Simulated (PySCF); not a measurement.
PySCF input for Si(NHSiH3)(Cl)3 (Cl3H4NSi2), SMILES [SiH3]N[Si](Cl)(Cl)Cl, PBE0/def2-TZVP. Geometry optimised at PBE0-D3(BJ)/def2-SVP. The values are those of a single conformer.

```python
import numpy as np
from pyscf import gto, scf, dft, lo
from pyscf.data import radii
from pyscf.prop.polarizability import rks as pol

mol = gto.M(
    atom='''
    Si   -2.55396453    0.09857849    0.97697710
    N    -1.04475873    0.85949234    0.50481127
    Si    0.34831927    0.10661381   -0.11796576
    Cl    1.10749932   -1.28680472    1.17890049
    Cl    1.75538917    1.55614667   -0.45179831
    Cl   -0.03470123   -0.87937418   -1.87320530
    H    -2.39035687   -1.35779347    0.71401545
    H    -3.69291255    0.64042281    0.17880084
    H    -2.83655382    0.33045089    2.42417356
    H    -0.96701552    1.86832899    0.60692521
    ''',
    basis='def2-TZVP',
    charge=0,
    spin=0,
    max_memory=1600,
    verbose=4,
)
mf = dft.RKS(mol, xc='pbe0').density_fit(auxbasis='def2-universal-jkfit')
mf.grids.level = 3
mf.conv_tol = 1e-10
mf.max_cycle = 100
mf.kernel()
mf.analyze()

dm = mf.make_rdm1()
dma, dmb = (dm[0], dm[1]) if dm.ndim == 3 else (dm / 2, dm / 2)
S, Zs, sl = mol.intor('int1e_ovlp'), mol.atom_charges(), mol.aoslice_by_atom()[:, 2:]
def atom_sum(d, blocks=sl):
    return np.array([d[p0:p1].sum() for p0, p1 in blocks])
pop = {'Mulliken': (atom_sum(np.diag(dma @ S)), atom_sum(np.diag(dmb @ S)))}
for name, c in (('lowdin', lo.orth_ao(mol, 'lowdin', pre_orth_ao=None)), ('meta_lowdin', lo.orth_ao(mol, 'meta_lowdin'))):
    c = S @ c
    pop[name] = (atom_sum(np.diag(c.T @ dma @ c)), atom_sum(np.diag(c.T @ dmb @ c)))
orbo = mf.mo_coeff[:, mf.mo_occ > 0]
c = S @ lo.vec_lowdin(lo.iao.iao(mol, orbo), S)
ref = lo.iao.reference_mol(mol).aoslice_by_atom()[:, 2:]
pop['IAO'] = (atom_sum(np.diag(c.T @ dma @ c), ref), atom_sum(np.diag(c.T @ dmb @ c), ref))
for name, (a, b) in pop.items():
    print(name, 'charges', (Zs - a - b).round(4), 'spin', (a - b).round(4))
PS, RS = (dma + dmb) @ S, (dma - dmb) @ S
mayer = np.array([[(PS[a:b, c:d] * PS[c:d, a:b].T + RS[a:b, c:d] * RS[c:d, a:b].T).sum() for c, d in sl] for a, b in sl])
c = S @ lo.orth_ao(mol, 'lowdin', pre_orth_ao=None)
wa, wb = c.T @ dma @ c, c.T @ dmb @ c
wiberg = np.array([[2 * (wa[a:b, e:f]**2 + wb[a:b, e:f]**2).sum() for e, f in sl] for a, b in sl])
for i in range(mol.natm):
    for j in range(i):
        if max(mayer[i, j], wiberg[i, j]) > 0.1:
            print(f'bond order {mol.atom_symbol(j)}{j + 1}-{mol.atom_symbol(i)}{i + 1}: Mayer {mayer[i, j]:.3f}, Wiberg (Lowdin) {wiberg[i, j]:.3f}')
# multipoles about the centre of nuclear charge
Zn = np.array([gto.charge(mol.atom_pure_symbol(i)) for i in range(mol.natm)])
O = Zn @ mol.atom_coords() / Zn.sum()
R = mol.atom_coords() - O
with mol.with_common_orig(O):
    r, rr = mol.intor('int1e_r'), mol.intor('int1e_rr').reshape(3, 3, mol.nao, mol.nao)
dip = (Zs @ R - np.einsum('xij,ij->x', r, dma + dmb)) * 2.541746473
q2 = np.einsum('a,ax,ay->xy', Zs, R, R) - np.einsum('xyij,ij->xy', rr, dma + dmb)
quad = (1.5 * q2 - 0.5 * np.trace(q2) * np.eye(3)) * 1.3450342
print('dipole / D', dip.round(4), 'traceless quadrupole (Buckingham) / D A', quad.round(4))
# charges fitted to the electrostatic potential on shells of 1.4 to 2.0 van der Waals radii
rv = radii.VDW[Zn]
leb = dft.LebedevGrid.MakeAngularGrid(50)[:, :3]
pts = np.vstack([p for s in (1.4, 1.6, 1.8, 2.0) for i in range(mol.natm) for p in [mol.atom_coord(i) + s * rv[i] * leb]
                 for p in [p[(np.linalg.norm(p[:, None] - mol.atom_coords(), axis=2) >= s * rv - 1e-6).all(1)]]])
A = 1 / np.linalg.norm(pts[:, None] - mol.atom_coords(), axis=2)
V = A @ Zs - np.hstack([np.einsum('gij,ij->g', mol.intor('int1e_grids', grids=p), dma + dmb) for p in np.array_split(pts, 40)])
n = mol.natm
esp = np.linalg.solve(np.block([[A.T @ A, np.ones((n, 1))], [np.ones((1, n)), np.zeros((1, 1))]]), np.r_[A.T @ V, mol.charge])[:n]
print('ESP charges', esp.round(4))
p = pol.Polarizability(mf)
p.max_cycle_cphf = 60
try:
    alpha = p.polarizability()
except RuntimeError as err:
    print('polarisability failed:', err)
```

Output:

```
PySCF version 2.14.0

[INPUT] verbose = 4
[INPUT] num. atoms = 10
[INPUT] num. electrons = 90
[INPUT] charge = 0
[INPUT] spin (= nelec alpha-beta = 2S) = 0
[INPUT] symmetry False subgroup None
[INPUT] Mole.unit = angstrom
[INPUT] Symbol           X                Y                Z      unit          X                Y                Z       unit  Magmom
[INPUT]  1 Si    -2.553964530000   0.098578490000   0.976977100000 AA   -4.826293493554   0.186286347873   1.846219148972 Bohr   0.0
[INPUT]  2 N     -1.044758730000   0.859492340000   0.504811270000 AA   -1.974307865948   1.624205128762   0.953955044894 Bohr   0.0
[INPUT]  3 Si     0.348319270000   0.106613810000  -0.117965760000 AA    0.658228024208   0.201470901996  -0.222922978476 Bohr   0.0
[INPUT]  4 Cl     1.107499320000  -1.286804720000   1.178900490000 AA    2.092870397942  -2.431708496598   2.227799054216 Bohr   0.0
[INPUT]  5 Cl     1.755389170000   1.556146670000  -0.451798310000 AA    3.317204773328   2.940691015954  -0.853775069441 Bohr   0.0
[INPUT]  6 Cl    -0.034701230000  -0.879374180000  -1.873205300000 AA   -0.065575820886  -1.661776361214  -3.539844992084 Bohr   0.0
[INPUT]  7 H     -2.390356870000  -1.357793470000   0.714015450000 AA   -4.517119824273  -2.565857792023   1.349293649208 Bohr   0.0
[INPUT]  8 H     -3.692912550000   0.640422810000   0.178800840000 AA   -6.978593321469   1.210223714824   0.337884618442 Bohr   0.0
[INPUT]  9 H     -2.836553820000   0.330450890000   2.424173560000 AA   -5.360309857389   0.624461679719   4.581024106812 Bohr   0.0
[INPUT] 10 H     -0.967015520000   1.868328990000   0.606925210000 AA   -1.827394491004   3.530630101685   1.146922424994 Bohr   0.0

nuclear repulsion = 629.17742510581
number of shells = 92
number of NR pGTOs = 393
number of NR cGTOs = 240
basis = def2-TZVP
ecp = {}


[settings echo left out]
init E= -2016.74024223264
  HOMO = -0.320083083874341  LUMO = -0.0516326417843654  gap/eV = 7.30491
[...]
MO #222 energy= 6.28491591660487   occ= 0
MO #223 energy= 6.34152344236416   occ= 0
MO #224 energy= 6.6076691317199    occ= 0
MO #225 energy= 6.67448507699731   occ= 0
MO #226 energy= 10.6307367959481   occ= 0
MO #227 energy= 10.7650239501323   occ= 0
MO #228 energy= 10.7814066587834   occ= 0
MO #229 energy= 10.7874934555463   occ= 0
MO #230 energy= 10.8063744272264   occ= 0
MO #231 energy= 10.8084925769864   occ= 0
MO #232 energy= 10.8409988925996   occ= 0
MO #233 energy= 11.0691002033304   occ= 0
MO #234 energy= 11.1442407996286   occ= 0
MO #235 energy= 11.1634332079292   occ= 0
MO #236 energy= 11.722517385714    occ= 0
MO #237 energy= 24.916773987222    occ= 0
MO #238 energy= 25.0036456465294   occ= 0
MO #239 energy= 25.194398753842    occ= 0
MO #240 energy= 31.9813584476929   occ= 0
 ** Mulliken pop on meta-lowdin orthogonal AOs  **
 ** Mulliken pop  **
pop of  0 Si 1s           1.99999
pop of  0 Si 2s           1.99971
pop of  0 Si 3s           1.05170
pop of  0 Si 4s           0.00382
pop of  0 Si 5s           0.00019
pop of  0 Si 2px          1.99988
pop of  0 Si 2py          1.99988
pop of  0 Si 2pz          1.99989
pop of  0 Si 3px          0.64276
pop of  0 Si 3py          0.77815
pop of  0 Si 3pz          0.83331
pop of  0 Si 4px          0.00909
pop of  0 Si 4py          0.00976
pop of  0 Si 4pz          0.01029
pop of  0 Si 5px          0.00094
pop of  0 Si 5py          0.00049
pop of  0 Si 5pz          0.00054
pop of  0 Si 6px          0.00009
pop of  0 Si 6py          0.00004
pop of  0 Si 6pz          0.00004
pop of  0 Si 3dxy         0.00509
pop of  0 Si 3dyz         0.00558
pop of  0 Si 3dz^2        0.01064
pop of  0 Si 3dxz         0.01174
pop of  0 Si 3dx2-y2      0.00892
pop of  0 Si 4dxy         0.00134
pop of  0 Si 4dyz         0.00050
pop of  0 Si 4dz^2        0.00197
pop of  0 Si 4dxz         0.00148
pop of  0 Si 4dx2-y2      0.00226
pop of  0 Si 4f-3         0.00068
pop of  0 Si 4f-2         0.00011
pop of  0 Si 4f-1         0.00013
pop of  0 Si 4f+0         0.00083
pop of  0 Si 4f+1         0.00048
pop of  0 Si 4f+2         0.00022
pop of  0 Si 4f+3         0.00009
pop of  1 N 1s            1.99993
pop of  1 N 2s            1.35421
pop of  1 N 3s            0.00129
pop of  1 N 4s            0.00271
pop of  1 N 5s            0.00020
pop of  1 N 2px           1.43430
pop of  1 N 2py           1.29870
pop of  1 N 2pz           1.68478
pop of  1 N 3px           0.00355
pop of  1 N 3py           0.00151
pop of  1 N 3pz           0.01708
pop of  1 N 4px           0.00261
pop of  1 N 4py           0.00131
pop of  1 N 4pz           0.00067
pop of  1 N 3dxy          0.00103
pop of  1 N 3dyz          0.00051
pop of  1 N 3dz^2         0.00206
pop of  1 N 3dxz          0.00144
pop of  1 N 3dx2-y2       0.00073
pop of  1 N 4dxy          0.00025
pop of  1 N 4dyz          0.00020
pop of  1 N 4dz^2         0.00035
pop of  1 N 4dxz          0.00033
pop of  1 N 4dx2-y2       0.00031
pop of  1 N 4f-3          0.00060
pop of  1 N 4f-2          0.00027
pop of  1 N 4f-1          0.00034
pop of  1 N 4f+0          0.00045
pop of  1 N 4f+1          0.00047
pop of  1 N 4f+2          0.00021
pop of  1 N 4f+3          0.00004
pop of  2 Si 1s           1.99999
pop of  2 Si 2s           1.99974
pop of  2 Si 3s           0.89105
pop of  2 Si 4s           0.00969
pop of  2 Si 5s           0.00026
pop of  2 Si 2px          1.99990
pop of  2 Si 2py          1.99990
pop of  2 Si 2pz          1.99990
pop of  2 Si 3px          0.63139
pop of  2 Si 3py          0.61407
pop of  2 Si 3pz          0.65325
pop of  2 Si 4px          0.01096
pop of  2 Si 4py          0.01335
pop of  2 Si 4pz          0.01487
pop of  2 Si 5px          0.00178
pop of  2 Si 5py          0.00103
pop of  2 Si 5pz          0.00105
pop of  2 Si 6px          0.00012
pop of  2 Si 6py          0.00005
pop of  2 Si 6pz          0.00004
pop of  2 Si 3dxy         0.01360
pop of  2 Si 3dyz         0.01654
pop of  2 Si 3dz^2        0.01877
pop of  2 Si 3dxz         0.01856
pop of  2 Si 3dx2-y2      0.01441
pop of  2 Si 4dxy         0.00481
pop of  2 Si 4dyz         0.00438
pop of  2 Si 4dz^2        0.00295
pop of  2 Si 4dxz         0.00248
pop of  2 Si 4dx2-y2      0.00207
pop of  2 Si 4f-3         0.00117
pop of  2 Si 4f-2         0.00230
pop of  2 Si 4f-1         0.00192
pop of  2 Si 4f+0         0.00120
pop of  2 Si 4f+1         0.00079
pop of  2 Si 4f+2         0.00068
pop of  2 Si 4f+3         0.00111
pop of  3 Cl 1s           1.99999
pop of  3 Cl 2s           1.99975
pop of  3 Cl 3s           1.86067
pop of  3 Cl 4s           0.00217
pop of  3 Cl 5s           0.00019
pop of  3 Cl 2px          1.99994
pop of  3 Cl 2py          1.99993
pop of  3 Cl 2pz          1.99993
pop of  3 Cl 3px          1.86623
pop of  3 Cl 3py          1.74849
pop of  3 Cl 3pz          1.76347
pop of  3 Cl 4px          0.00158
pop of  3 Cl 4py          0.00204
pop of  3 Cl 4pz          0.00205
pop of  3 Cl 5px          0.00031
pop of  3 Cl 5py          0.00060
pop of  3 Cl 5pz          0.00046
pop of  3 Cl 6px          0.00013
pop of  3 Cl 6py          0.00017
pop of  3 Cl 6pz          0.00015
pop of  3 Cl 3dxy         0.00419
pop of  3 Cl 3dyz         0.00865
pop of  3 Cl 3dz^2        0.00312
pop of  3 Cl 3dxz         0.00373
pop of  3 Cl 3dx2-y2      0.00333
pop of  3 Cl 4dxy         0.00034
pop of  3 Cl 4dyz         0.00050
pop of  3 Cl 4dz^2        0.00038
pop of  3 Cl 4dxz         0.00031
pop of  3 Cl 4dx2-y2      0.00038
pop of  3 Cl 4f-3         0.00016
pop of  3 Cl 4f-2         0.00052
pop of  3 Cl 4f-1         0.00042
pop of  3 Cl 4f+0         0.00024
pop of  3 Cl 4f+1         0.00016
pop of  3 Cl 4f+2         0.00039
pop of  3 Cl 4f+3         0.00020
pop of  4 Cl 1s           1.99999
pop of  4 Cl 2s           1.99975
pop of  4 Cl 3s           1.85700
pop of  4 Cl 4s           0.00171
pop of  4 Cl 5s           0.00018
pop of  4 Cl 2px          1.99993
pop of  4 Cl 2py          1.99993
pop of  4 Cl 2pz          1.99994
pop of  4 Cl 3px          1.74667
pop of  4 Cl 3py          1.72163
pop of  4 Cl 3pz          1.91149
pop of  4 Cl 4px          0.00178
pop of  4 Cl 4py          0.00213
pop of  4 Cl 4pz          0.00170
pop of  4 Cl 5px          0.00046
pop of  4 Cl 5py          0.00045
pop of  4 Cl 5pz          0.00020
pop of  4 Cl 6px          0.00012
pop of  4 Cl 6py          0.00016
pop of  4 Cl 6pz          0.00012
pop of  4 Cl 3dxy         0.01003
pop of  4 Cl 3dyz         0.00264
pop of  4 Cl 3dz^2        0.00350
pop of  4 Cl 3dxz         0.00270
pop of  4 Cl 3dx2-y2      0.00393
pop of  4 Cl 4dxy         0.00048
pop of  4 Cl 4dyz         0.00036
pop of  4 Cl 4dz^2        0.00021
pop of  4 Cl 4dxz         0.00031
pop of  4 Cl 4dx2-y2      0.00050
pop of  4 Cl 4f-3         0.00049
pop of  4 Cl 4f-2         0.00033
pop of  4 Cl 4f-1         0.00022
pop of  4 Cl 4f+0         0.00019
pop of  4 Cl 4f+1         0.00021
pop of  4 Cl 4f+2         0.00007
pop of  4 Cl 4f+3         0.00053
pop of  5 Cl 1s           1.99999
pop of  5 Cl 2s           1.99975
pop of  5 Cl 3s           1.86068
pop of  5 Cl 4s           0.00217
pop of  5 Cl 5s           0.00019
pop of  5 Cl 2px          1.99994
pop of  5 Cl 2py          1.99994
pop of  5 Cl 2pz          1.99992
pop of  5 Cl 3px          1.90233
pop of  5 Cl 3py          1.83602
pop of  5 Cl 3pz          1.63983
pop of  5 Cl 4px          0.00166
pop of  5 Cl 4py          0.00184
pop of  5 Cl 4pz          0.00217
pop of  5 Cl 5px          0.00020
pop of  5 Cl 5py          0.00041
pop of  5 Cl 5pz          0.00076
pop of  5 Cl 6px          0.00012
pop of  5 Cl 6py          0.00014
pop of  5 Cl 6pz          0.00019
pop of  5 Cl 3dxy         0.00172
pop of  5 Cl 3dyz         0.00838
pop of  5 Cl 3dz^2        0.00756
pop of  5 Cl 3dxz         0.00399
pop of  5 Cl 3dx2-y2      0.00138
pop of  5 Cl 4dxy         0.00024
pop of  5 Cl 4dyz         0.00049
pop of  5 Cl 4dz^2        0.00056
pop of  5 Cl 4dxz         0.00044
pop of  5 Cl 4dx2-y2      0.00018
pop of  5 Cl 4f-3         0.00004
pop of  5 Cl 4f-2         0.00031
pop of  5 Cl 4f-1         0.00075
pop of  5 Cl 4f+0         0.00040
pop of  5 Cl 4f+1         0.00028
pop of  5 Cl 4f+2         0.00027
pop of  5 Cl 4f+3         0.00005
pop of  6 H 1s            1.07653
pop of  6 H 2s            0.00365
pop of  6 H 3s            0.00050
pop of  6 H 2px           0.00010
pop of  6 H 2py           0.00388
pop of  6 H 2pz           0.00017
pop of  7 H 1s            1.09061
pop of  7 H 2s            0.00368
pop of  7 H 3s            0.00104
pop of  7 H 2px           0.00236
pop of  7 H 2py           0.00074
pop of  7 H 2pz           0.00133
pop of  8 H 1s            1.09083
pop of  8 H 2s            0.00369
pop of  8 H 3s            0.00105
pop of  8 H 2px           0.00019
pop of  8 H 2py           0.00022
pop of  8 H 2pz           0.00403
pop of  9 H 1s            0.72630
pop of  9 H 2s            0.00513
pop of  9 H 3s            0.00385
pop of  9 H 2px           0.00038
pop of  9 H 2py           0.00068
pop of  9 H 2pz           0.00121
 [note: PySCF takes these on meta-Lowdin orbitals]
 ** Mulliken atomic charges  **
charge of    0Si =      0.60737
charge of    1N =     -0.81246
charge of    2Si =      1.04987
charge of    3Cl =     -0.27528
charge of    4Cl =     -0.27204
charge of    5Cl =     -0.27529
charge of    6H =     -0.08484
charge of    7H =     -0.09976
charge of    8H =     -0.10001
charge of    9H =      0.26245
Dipole moment(X, Y, Z, Debye): -1.42377,  1.29942,  0.70668
Mulliken charges [ 0.2323 -0.4954  0.655  -0.197  -0.1963 -0.197  -0.0018 -0.0209 -0.021
  0.2421] spin [0. 0. 0. 0. 0. 0. 0. 0. 0. 0.]
lowdin charges [ 0.1913 -0.2113 -0.8669  0.2673  0.267   0.2672 -0.0246 -0.0395 -0.0396
  0.1891] spin [0. 0. 0. 0. 0. 0. 0. 0. 0. 0.]
meta_lowdin charges [ 0.6074 -0.8125  1.0499 -0.2753 -0.272  -0.2753 -0.0848 -0.0998 -0.1
  0.2624] spin [0. 0. 0. 0. 0. 0. 0. 0. 0. 0.]
IAO charges [ 0.7605 -0.9662  1.1842 -0.299  -0.295  -0.299  -0.115  -0.1325 -0.1328
  0.2947] spin [0. 0. 0. 0. 0. 0. 0. 0. 0. 0.]
bond order Si1-N2: Mayer 1.048, Wiberg (Lowdin) 1.365
bond order Si1-Si3: Mayer 0.068, Wiberg (Lowdin) 0.219
bond order N2-Si3: Mayer 1.234, Wiberg (Lowdin) 1.481
bond order Si3-Cl4: Mayer 1.190, Wiberg (Lowdin) 1.833
bond order Si3-Cl5: Mayer 1.190, Wiberg (Lowdin) 1.832
bond order Si3-Cl6: Mayer 1.191, Wiberg (Lowdin) 1.833
bond order Si1-H7: Mayer 0.956, Wiberg (Lowdin) 0.949
bond order Si1-H8: Mayer 0.946, Wiberg (Lowdin) 0.963
bond order Si1-H9: Mayer 0.946, Wiberg (Lowdin) 0.963
bond order N2-H10: Mayer 0.878, Wiberg (Lowdin) 0.870
bond order Si3-H10: Mayer 0.032, Wiberg (Lowdin) 0.107
dipole / D [-1.4238  1.2994  0.7067] traceless quadrupole (Buckingham) / D A [[ 0.155  -1.4308 -1.7239]
 [-1.4308  2.9496  1.4376]
 [-1.7239  1.4376 -3.1045]]
ESP charges [ 0.2469 -0.3647 -0.094  -0.0045 -0.0129 -0.0057 -0.0012 -0.0489 -0.0497
  0.3347]
Isotropic polarizability 89.0964446612
Polarizability anisotropy 9.71004560103
 [note: PySCF takes this from the diagonal elements only; with the off-diagonal ones (xy 2.23, xz -3.20, yz -1.05 bohr^3) the rotation-invariant anisotropy is larger]
```

The calculation finished and met its thresholds.
